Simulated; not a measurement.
Computed with an electronic-structure code on PBE0-D4/def2-TZVP structures; ΔE is electronic, products minus reactants. CCSD(T)/CBS adds triple-zeta CCSD(T) − MP2 to the extrapolated MP2 energy (def2 sets, frozen cores). DFT in def2-TZVPP. B3LYP here is the variant with VWN-RPA as its local correlation; programs differ in this. For Ga outer-core shells are correlated without core-valence functions, which leaves a few kJ/mol of doubt a bond. Scalar relativity is left out up to krypton. Each species was taken in one conformer, which may not be the lowest.

`[CH3][Ga]([CH3])[SiH3]` → `[SiH3]C[CH2][GaH2]`  (isomerisation)

```json
{"level": "revPBE-D4", "ΔE (kJ/mol)": "69.6", "difference from CCSD(T)/CBS": "-1.3"}
{"level": "BLYP-D4", "ΔE (kJ/mol)": "74.2", "difference from CCSD(T)/CBS": "3.3"}
{"level": "B97M-V", "ΔE (kJ/mol)": "59.5", "difference from CCSD(T)/CBS": "-11.4"}
{"level": "PBE0-D4", "ΔE (kJ/mol)": "72.4", "difference from CCSD(T)/CBS": "1.5"}
{"level": "B3LYP-D4", "ΔE (kJ/mol)": "72.8", "difference from CCSD(T)/CBS": "1.9"}
{"level": "ωB97M-V", "ΔE (kJ/mol)": "64.2", "difference from CCSD(T)/CBS": "-6.7"}
{"level": "r2SCAN", "ΔE (kJ/mol)": "72.8", "difference from CCSD(T)/CBS": "1.9"}
{"level": "PBE0", "ΔE (kJ/mol)": "76.9", "difference from CCSD(T)/CBS": "6.0"}
{"level": "B3LYP", "ΔE (kJ/mol)": "82.2", "difference from CCSD(T)/CBS": "11.3"}
{"level": "r2SCAN0", "ΔE (kJ/mol)": "71.6", "difference from CCSD(T)/CBS": "0.7"}
{"level": "LC-ωPBE", "ΔE (kJ/mol)": "69.5", "difference from CCSD(T)/CBS": "-1.4"}
{"level": "CCSD(T)/def2-SVP", "ΔE (kJ/mol)": "63.4", "difference from CCSD(T)/CBS": "-7.5"}
{"level": "HF/def2-TZVPP", "ΔE (kJ/mol)": "74.5", "difference from CCSD(T)/CBS": "3.6"}
{"level": "MP2/def2-TZVPP", "ΔE (kJ/mol)": "68.1", "difference from CCSD(T)/CBS": "-2.8"}
{"level": "MP2/def2-QZVPP", "ΔE (kJ/mol)": "68.1", "difference from CCSD(T)/CBS": "-2.8"}
{"level": "MP2/CBS(def2)", "ΔE (kJ/mol)": "68.8", "difference from CCSD(T)/CBS": "-2.1"}
{"level": "CCSD(T)/CBS", "ΔE (kJ/mol)": "70.9", "difference from CCSD(T)/CBS": "0"}
```

Largest T1 diagnostic among the species: 0.012.

Leaving LDA and LC-ωPBE aside and taking each functional with its dispersion term where it has one, the values, not all of them listed here, spread over 16.8 kJ/mol, from B97M-V to B2PLYP. LDA lies −23.8 kJ/mol from PBE without D4. The D4 term adds −9.4 kJ/mol with B3LYP and −4.5 kJ/mol with PBE0; it sums over pairs of atoms, weighted by their polarisabilities, and B3LYP, whose exchange is more repulsive, gets the larger term.

CCSD(T)/CBS has its own doubt, a few kJ/mol and more with outer-core shells, so smaller differences from it don't rank the levels.

Wall-clock times of runs on species here (13 atoms): revPBE-D4/def2-TZVPP single point (2 runs), 2.9 to 3 s each; PBE-D4/def2-TZVPP single point (2 runs), 3.5 to 3.7 s each; B3LYP-D4/def2-TZVPP single point (2 runs), 7.5 to 8 s each; B97M-V/def2-TZVPP single point (2 runs), 13 to 14 s each; PBE0-D4/def2-TZVP relaxation (2 runs), 65 s to 3.4 min each; CCSD(T)/def2-TZVPP single point (2 runs), 4.9 to 5.3 min each. They ran on 4 threads of Arm Neoverse V1. The hosts were shared with other jobs. The program was a development build.
